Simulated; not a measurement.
The numbers below are computed, except where a source is named.
Valence configurations of Am II (all share [Rn]). Code: a radial shooting solver on a logarithmic mesh with Libxc functionals. Model: scalar-relativistic Kohn-Sham, BLYP, spin-polarised, spherical densities, finite nucleus; open shells are filled with parallel spins first (spin-orbit coupling, left out, can overturn this in heavy ions); Fermi nuclear charge, rms radius 5.9048 fm. Energies are relative to 5f7 7s1; eigenvalues in eV for spin up.

5f7 7s1: E (eV) 0.000; moment (Bohr magnetons) 8; e(5f) -9.714; e(7s) -9.371
5f6.5 7s1.5: E (eV) 1.045; moment (Bohr magnetons) 7; e(5f) -12.119; e(7s) -9.917
5f7 6d0.5 7s0.5: E (eV) 1.154; moment (Bohr magnetons) 8; e(5f) -9.167; e(6d) -6.743; e(7s) -9.086
5f7 7s0.5 7p0.5: E (eV) 2.069; moment (Bohr magnetons) 8; e(5f) -10.462; e(7p) -5.665; e(7s) -9.827
5f7 6d1: E (eV) 2.340; moment (Bohr magnetons) 8; e(5f) -8.650; e(6d) -6.409
5f6 7s2: E (eV) 2.934; moment (Bohr magnetons) 6; e(5f) -14.671; e(7s) -10.442
5f6 6d1 7s1: E (eV) 3.813; moment (Bohr magnetons) 8; e(5f) -13.235; e(6d) -8.291; e(7s) -10.120
5f7 7p1: E (eV) 4.160; moment (Bohr magnetons) 8; e(5f) -11.185; e(7p) -6.041
5f8: E (eV) 4.180; moment (Bohr magnetons) 6; e(5f) -5.786
5f6 7s1 7p1: E (eV) 6.858; moment (Bohr magnetons) 8; e(5f) -16.043; e(7p) -6.759; e(7s) -11.594

NIST lists [Rn] 5f7 7s1 as the ground configuration; this level of theory agrees among the configurations tried. The energies are those of spherical high-spin densities, not of single terms.

Time and hardware: 10 timed runs behind this took 0.48 to 0.53 s of wall time each (median 0.51 s), on one thread (processor not recorded).
